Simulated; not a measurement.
Ionisation ladder of zinc, from Zn I to Zn X. Each ion is in the ground configuration listed by NIST, and IE = E(next ion) - E(this ion). All-electron calculation, scalar-relativistic Kohn-Sham, r2SCAN, spin-unpolarised, spherical densities, finite nucleus; meta-GGA in the generalised Kohn-Sham scheme; Fermi nuclear charge, rms radius 3.9283 fm. Program: a radial shooting solver on a logarithmic mesh with Libxc functionals.

species  configuration  IE, Delta-SCF (eV)  -e(HOMO) (eV)  HOMO  IE, NIST (eV)       kind  error (eV)
Zn I     [Ar] 3d10 4s2               9.991          6.220    4s          9.394       exp.      +0.596
Zn II    [Ar] 3d10 4s1              17.963         13.873    4s         17.964       exp.      -0.001
Zn III       [Ar] 3d10              40.777         31.039    3d         39.723       exp.      +1.053
Zn IV         [Ar] 3d9              62.136         51.012    3d          59.57       exp.      +2.563
Zn V          [Ar] 3d8              86.017         73.692    3d             83  semi-emp.      +3.417
Zn VI         [Ar] 3d7              112.14         98.733    3d            108  semi-emp.        +4.1
Zn VII        [Ar] 3d6              140.31         125.91    3d            134  semi-emp.        +6.4
Zn VIII       [Ar] 3d5              170.38         155.05    3d            174  semi-emp.        -3.5
Zn IX         [Ar] 3d4              202.27         186.05    3d            203  semi-emp.        -0.7
Zn X          [Ar] 3d3              235.87         218.82    3d            238     theory        -2.1

Reference values: NIST Atomic Spectra Database (exp. = measured, semi-emp. = semi-empirical, theory = theoretical value adopted there). Errors are taken from the NIST values before rounding. The ionisation energy per charge of the ion left behind rises most, in proportion, at Zn III ([Ar] 3d10), from 8.982 to 13.592 eV. Against the entries that are not theoretical the mean signed error is +2.6 % and the largest +6.3 %. Spin polarisation and multiplet splitting are left out, so open shells lie too high by an amount that depends on their filling.

Beside tabulated values, note that spin-unpolarised runs miss the spin-polarisation part of the exchange energy of open shells.

Cost: 11 timed runs behind this took 0.09 to 4.8 s of wall time each (median 0.1 s), on one thread (processor not recorded).
